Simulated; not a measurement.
Pa+, configuration [Rn] 5f2 7s2 (the NIST ground configuration). Method: Dirac Kohn-Sham, PBE, spin-unpolarised, spherical densities, finite nucleus; open shells fill j = l - 1/2 first; Fermi nuclear charge, rms radius 5.6995 fm; computed with a radial shooting solver on a logarithmic mesh with Libxc functionals. Some entries of the table are withheld. Estimate them.

orbital,occ.,eigenvalue (eV),<r> (bohr),<1/r> (bohr^-1)
1s1/2,2,-112635.8,0.01388,120.1
2s1/2,2,-20955.85,0.05750,30.30
2p1/2,2,-20219.51,(1),30.28
2p3/2,4,-16594.55,(2),22.50
3s1/2,2,-5274.492,0.1496,11.04
3p1/2,2,-4935.431,0.1406,10.96
3p3/2,4,-4102.727,0.1588,8.903
3d3/2,4,-3556.321,(3),8.806
3d5/2,6,-3386.341,(4),8.386
4s1/2,2,-1338.638,0.3258,4.730
4p1/2,2,-1185.544,0.3242,4.623
4p3/2,4,-969.7123,0.3605,3.916
4d3/2,4,-723.2858,0.3579,3.735
4d5/2,6,-683.4580,0.3688,3.588
4f5/2,6,-359.9456,0.3597,3.315
4f7/2,8,-349.6797,0.3651,3.260
5s1/2,2,-299.8036,0.6832,2.087
5p1/2,2,-240.8537,0.7118,1.976
5p3/2,4,-190.6783,0.7911,1.716
5d3/2,4,-104.0955,0.8918,1.490
5d5/2,6,-96.6986,0.9203,1.436
6s1/2,2,(5),1.512,0.8789
6p1/2,2,-35.6188,(6),0.7774
6p3/2,4,-27.3848,(7),0.6713
7s1/2,2,-9.7108,3.770,0.3339
5f5/2,2,-9.6732,1.540,0.8758
5f7/2,0,-8.9575,1.588,0.8512

Answer. 
(1) 2p1/2 <r> (bohr): 0.04661
(2) 2p3/2 <r> (bohr): 0.05669
(3) 3d3/2 <r> (bohr): 0.1370
(4) 3d5/2 <r> (bohr): 0.1424
(5) 6s1/2 eigenvalue (eV): -52.5105
(6) 6p1/2 <r> (bohr): 1.691
(7) 6p3/2 <r> (bohr): 1.920

The run behind this took 0.27 s of wall time on one thread of Arm Neoverse N1. The host was shared with other jobs.
